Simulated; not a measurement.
The gradient vanishes at this geometry of [H2Sb]+ (point group C2v).

```xyz
3

Sb     0.0192     0.8041     0.0231
H     -1.2132    -0.3733    -0.0145
H      1.1941    -0.4307    -0.0088
```
Charge +1, spin multiplicity 1.

**Question.** Is this stationary point a minimum or a saddle point for r2SCANh/def2-TZVP with def2 ECPs, unrestricted as run? Give the evidence from the Hessian.

**Answer.** Minimum. Harmonic wavenumbers (cm⁻¹): 865, 2013, 2020. No other multiplicity that converged ends lower. At this point <S²> = 0.00. Spin–orbit coupling is left out, which matters for heavy atoms.
